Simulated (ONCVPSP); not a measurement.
Al: ONCV pseudisation with revPBE, scalar-relativistic reference atom.

The input file (ONCVPSP 4.0.1):

```
# ATOM AND REFERENCE CONFIGURATION
# atsym  z   nc   nv     iexc    psfile
  Al 13.00    1    4  -102130      upf
#
#   n    l    f
    1    0    2.00
    2    0    2.00
    2    1    6.00
    3    0    2.00
    3    1    1.00
#
# PSEUDOPOTENTIAL AND OPTIMIZATION
# lmax
    2
#
#   l,   rc,      ep,       ncon, nbas, qcut
    0    0.90    0.00    4    9   15.60
    1    1.20    0.00    4    7   12.60
    2    1.10    0.02    4    8    7.70
#
# LOCAL POTENTIAL
# lloc, lpopt,  rc(5),   dvloc0
    4    3    0.65    0.00
#
# VANDERBILT-KLEINMAN-BYLANDER PROJECTORs
# l, nproj, debl
    0    2    0.30
    1    3    0.60
    2    2    2.00
#
# MODEL CORE CHARGE
# icmod, fcfact, rcfact
    0    0.00    0.00
#
# LOG DERIVATIVE ANALYSIS
# epsh1, epsh2, depsh
   -5.00    5.00    0.04
#
# OUTPUT GRID
# rlmax, drl
    6.00    0.01
#
# TEST CONFIGURATIONS
# ncnf
    4
# nvcnf
#   n    l    f
    4
    2    0    2.00
    2    1    6.00
    3    0    2.00
    3    1    0.00
#
    4
    2    0    2.00
    2    1    6.00
    3    0    1.00
    3    1    0.00
#
    4
    2    0    2.00
    2    1    6.00
    3    0    0.00
    3    1    0.00
#
    4
    2    0    1.00
    2    1    6.00
    3    0    2.00
    3    1    1.00
#
```

Command:

```bash
oncvpsp.x < Al.dat > Al.out
```

Resulting log (shortened: citation, most of the input echo, consistency checks and plot data are left out):

```
ONCVPSP  (Optimized Norm-Conservinng Vanderbilt PSeudopotential)
scalar-relativistic version 4.0.1

#   n    l    f        energy (Ha)
    1    0    2.00    -5.5547746E+01
    2    0    2.00    -3.9793203E+00
    2    1    6.00    -2.5584979E+00
    3    0    2.00    -2.8380963E-01
    3    1    1.00    -9.9160196E-02

Reference configufation results
  iterations    25
  all-electron total energy (Ha)   -2.42770672D+02

Begin loop to  construct optimized pseudo wave functions
and semi-local pseudopoentials for all angular momenta

Calculating optimized projector #   1

 for l=   0

    Fraction of norm inside rc  0.852445
    Optimizing pswf for qcut=  15.62 a_B^-1,  ecut= 121.95 Ha
    Residual kinetic energy error=  5.24D-08 Ha

    Energy error per electron        Cutoff
         Ha          eV             Ha
         0.01000     0.27211       46.42
         0.00100     0.02721       68.91
         0.00010     0.00272       85.48
         0.00001     0.00027       99.37

Calculating optimized projector #   2

 for l=   0

    Fraction of norm inside rc  0.029363
    Optimizing pswf for qcut=  15.62 a_B^-1,  ecut= 121.95 Ha
    Residual kinetic energy error=  3.79D-08 Ha

    Energy error per electron        Cutoff
         Ha          eV             Ha
         0.01000     0.27211       13.42
         0.00100     0.02721       49.27
         0.00010     0.00272       72.12
         0.00001     0.00027       87.75

   Wellstate for l =  1  n =  4
     eigenvalue =   0.5008
     asymptotic potential =   1.0008
     half-point radius =  5.7280

Calculating optimized projector #   1

 for l=   1

    Fraction of norm inside rc  0.950400
    Optimizing pswf for qcut=  12.59 a_B^-1,  ecut=  79.27 Ha
    Residual kinetic energy error=  9.04D-07 Ha

    Energy error per electron        Cutoff
         Ha          eV             Ha
         0.01000     0.27211       49.39
         0.00100     0.02721       59.07
         0.00010     0.00272       66.74
         0.00001     0.00027       72.87

Calculating optimized projector #   2

 for l=   1

    Fraction of norm inside rc  0.024213
    Optimizing pswf for qcut=  12.59 a_B^-1,  ecut=  79.27 Ha
    Residual kinetic energy error=  4.70D-07 Ha

    Energy error per electron        Cutoff
         Ha          eV             Ha
         0.01000     0.27211       36.03
         0.00100     0.02721       50.50
         0.00010     0.00272       61.99
         0.00001     0.00027       70.25

Calculating optimized projector #   3

 for l=   1

    Fraction of norm inside rc  0.032999
    Optimizing pswf for qcut=  12.59 a_B^-1,  ecut=  79.27 Ha
    Residual kinetic energy error=  9.94D-07 Ha

    Energy error per electron        Cutoff
         Ha          eV             Ha
         0.01000     0.27211       38.79
         0.00100     0.02721       53.18
         0.00010     0.00272       64.34
         0.00001     0.00027       72.52

   Wellstate for l =  2  n =  3
     eigenvalue =   0.0200
     asymptotic potential =   0.5200
     half-point radius = 58.3103

   Wellstate for l =  2  n =  4
     eigenvalue =   2.0200
     asymptotic potential =   2.5200
     half-point radius =  2.9540

Calculating optimized projector #   1

 for l=   2

    Fraction of norm inside rc  0.000124
    Optimizing pswf for qcut=   7.70 a_B^-1,  ecut=  29.64 Ha
    Residual kinetic energy error=  6.65D-07 Ha

    Energy error per electron        Cutoff
         Ha          eV             Ha
         0.01000     0.27211        0.16
         0.00100     0.02721        1.21
         0.00010     0.00272        5.83
         0.00001     0.00027       16.09

Calculating optimized projector #   2

 for l=   2

    Fraction of norm inside rc  0.112382
    Optimizing pswf for qcut=   7.70 a_B^-1,  ecut=  29.64 Ha
    Residual kinetic energy error=  1.58D-03 Ha

    Energy error per electron        Cutoff
         Ha          eV             Ha
         0.01000     0.27211       20.74
         0.00100     0.02721       31.73
         0.00010     0.00272       64.53
         0.00001     0.00027      210.40

Construct Vanderbilt / Kleinmman-Bylander projectors

B matrix Hermiticity error, ll=   0
   1   2    3.0405E-04

  Orthonormal projector coefficients  1.2703E+01  1.8511E+00

B matrix Hermiticity error, ll=   1
   1   2    1.2335E-04
   1   3   -1.6976E-04
   2   3    7.4039E-06

  Orthonormal projector coefficients -1.7296E+01 -6.8383E+00 -2.0803E+00

B matrix Hermiticity error, ll=   2
   1   2    1.4642E-06

  Orthonormal projector coefficients -1.9187E+01 -3.5698E+00

Pseudoatom total energy  -78.642817

Diagnostic tests using Vanderbilt-Kleinman-Bylander pseudopotentials
  1 or more projectors used as specified by nproj input data

   l    rcore       rmatch      e in        delta e   norm test  slope test

   0   0.9012188   0.9285817  -3.9793203  -0.0000023   1.0001479   1.0001606
   0   0.9012188   0.9285817  -0.2838096   0.0000099   1.0000875   1.0000688

   1   1.2009731   1.2374373  -2.5584979  -0.0000031   1.0001350   1.0001380
   1   1.2009731   1.2374373  -0.0991602   0.0000040   1.0000430   1.0000427
   1   1.2009731   1.2374373   0.5008398   0.0000112   1.0001986   1.0001986

   2   1.1044894   1.1380241   0.0200000   0.0000277   1.0000694   1.0000694
   2   1.1044894   1.1380241   2.0200000   0.0000540   1.0001301   1.0001301

 Testing for bound ghosts
   n   l    E NL Schr. Eq   E Basis Diag.   E Cutoff

   1   0       -3.979323       -3.979092    429.85
   2   0       -0.283800        0.287019    429.85

   2   1       -2.558501       -2.558480    210.65
   3   1       -0.099156        0.167766    210.65

 Testing for highly-localized positive-energy ghosts
       l    <radius>/rc     E Basis Diag.   E Cutoff

Test configuration 0

   n   l     f        eae           eps        diff
   1   0  2.0000  -55.54774598
   2   0  2.0000   -3.97932033   -3.97932266   -2.33D-06
   2   1  6.0000   -2.55849794   -2.55850104   -3.10D-06
   3   0  2.0000   -0.28380963   -0.28379970    9.92D-06
   3   1  1.0000   -0.09916020   -0.09915620    3.99D-06

    Total energies and differences
      AE_ref= -2.42770672D+02  AE_tst= -2.42770672D+02  dif=  0.00D+00
      PS_ref= -7.86428170D+01  PS_tst= -7.86428170D+01  dif=  1.42D-13
      PSP excitation error= -1.42D-13

Test configuration 1

   n   l     f        eae           eps        diff
   1   0  2.0000  -55.85926416
   2   0  2.0000   -4.28534347   -4.28512981    2.14D-04
   2   1  6.0000   -2.86494585   -2.86405562    8.90D-04
   3   0  2.0000   -0.54280347   -0.54278039    2.31D-05

    Total energies and differences
      AE_ref= -2.42770672D+02  AE_tst= -2.42559444D+02  dif=  2.11D-01
      PS_ref= -7.86428170D+01  PS_tst= -7.84315988D+01  dif=  2.11D-01
      PSP excitation error=  9.71D-06

Test configuration 2

   n   l     f        eae           eps        diff
   1   0  2.0000  -56.32394813
   2   0  2.0000   -4.73569055   -4.73635895   -6.68D-04
   2   1  6.0000   -3.31546909   -3.31441949    1.05D-03
   3   0  1.0000   -0.86817688   -0.86821222   -3.53D-05

    Total energies and differences
      AE_ref= -2.42770672D+02  AE_tst= -2.41855633D+02  dif=  9.15D-01
      PS_ref= -7.86428170D+01  PS_tst= -7.77277689D+01  dif=  9.15D-01
      PSP excitation error= -8.92D-06

Test configuration 3

psatom: WARNING lschvkbb convergence error n,l,iter=   3   1   4
ea(ii),et,emin,emax -1.071806E-01 -1.178986E-01 -1.178986E-01 -1.178986E-01
run_config: WARNING for fully non-local PS atom, stg. 1
 WARNING no output for configuration 4

Test configuration 4

   n   l     f        eae           eps        diff
   1   0  2.0000  -56.76960150
   2   0  1.0000   -4.92228681   -4.94350030   -2.12D-02
   2   1  6.0000   -3.52014858   -3.51463348    5.52D-03
   3   0  2.0000   -0.66865534   -0.66952449   -8.69D-04
   3   1  1.0000   -0.42248205   -0.42236241    1.20D-04

    Total energies and differences
      AE_ref= -2.42770672D+02  AE_tst= -2.38330694D+02  dif=  4.44D+00
      PS_ref= -7.86428170D+01  PS_tst= -7.41923256D+01  dif=  4.45D+00
      PSP excitation error= -1.05D-02
```

The run took about 3.2 s on one core of a shared server CPU.
